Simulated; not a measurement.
The dubnium ion Db7+, 98 electrons, occupied as [Rn] 5f12 (the NIST ground configuration). Calculated with a radial shooting solver on a logarithmic mesh with Libxc functionals: scalar-relativistic Kohn-Sham, LB94 model potential, spin-polarised, spherical densities, finite nucleus; open shells are filled with parallel spins first (spin-orbit coupling, left out, can overturn this in heavy ions); Fermi nuclear charge, rms radius 5.96 fm (estimated from 0.836 A^(1/3) + 0.57 fm).

Normalised radial functions P(r) = r R(r), r in bohr:

r	5f down
0.001308	0.0000
0.001745	0.0000
0.002309	0.0000
0.003079	0.0000
0.004107	0.0000
0.005477	0.0000
0.007306	0.0001
0.009744	0.0003
0.013	0.0009
0.01733	0.0025
0.02312	0.0067
0.03083	0.0171
0.04113	0.0410
0.05441	0.0901
0.07258	0.1847
0.0968	0.3366
0.1291	0.5245
0.1722	0.6569
0.2297	0.5817
0.3063	0.1867
0.4086	-0.4472
0.5449	-1.0094
0.7268	-1.1999
0.9616	-1.0010
1.283	-0.6187
1.711	-0.2814
2.282	-0.0862
3.043	-0.0152
4.059	-0.0013

5f down: eigenvalue -128.99 eV, 1 radial node at r = 0.336 bohr, <r> = 0.847 bohr, 90 % of the charge inside 1.29 bohr.

Run time: the calculation behind this needed 0.44 s on one thread (processor not recorded).
